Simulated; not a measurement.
Reactions of `NB(O)[SiH](F)F`.

Gas-phase electronic energies from the program, PBE0-D4/def2-TZVP geometries. CCSD(T)/CBS is the MP2 limit (def2-TZVPP, def2-QZVPP) plus CCSD(T) − MP2 in def2-TZVPP, frozen cores. This one scheme is used for every species. Open shells (•) are unrestricted, without spin–orbit coupling. Elements past krypton have def2 core potentials. For Ge, Te outer-core shells are correlated without core-valence functions, which leaves a few kJ/mol of doubt a bond. Scalar relativity is left out up to krypton. One conformer a species, not always the lowest.

(1) Order these by ΔE at CCSD(T)/CBS, lowest first. (Estimate.)
A. `NB(O)[SiH](F)F` + H₂Te → `NB(O)[TeH]` + `F[SiH2]F`
B. `NB(O)[SiH](F)F` + `[CH3][GeH3]` → `F[SiH](F)[CH2][GeH3]` + `NBO`
C. `NB(O)[SiH](F)F` + `NCF` → `NB(O)NCF` + `F[SiH2]F`
D. `NB(O)[SiH](F)F` + `O[SiH3]` → `O[SiH2][SiH](F)F` + `NBO`
E. `NB(O)[SiH](F)F` + `C=N` → `C=NB(N)O` + `F[SiH2]F`
F. `NB(O)[SiH](F)F` + `O[SiH2]O` → `O[SiH2]O[SiH](F)F` + `NBO`
G. `NB(O)[SiH](F)F` → `N[B]O`• + `F[SiH]F`•
H. `NB(O)[SiH](F)F` + `C=N` → `C=N[SiH](F)F` + `NBO`

Largest T1 diagnostic: 0.014, for `F[SiH]F`•.

Results:

(1) F (-1.82 eV), C (-1.09 eV), H (-0.93 eV), E (-0.78 eV), A (-0.69 eV), B (-0.55 eV), D (-0.13 eV), G (+4.01 eV).

Wall-clock times of runs on species here (3 to 12 atoms): PBE0-D4/def2-TZVPP single point (18 runs), 0.25 to 6.5 s each; PBE0-D4/def2-TZVP vibrational analysis (15 runs), 1.5 s to 2.3 min each. They ran on 2 to 4 threads of various AMD EPYC, Arm Neoverse and Intel Xeon processors (where recorded). Some hosts were shared with other jobs. The program was a development build.
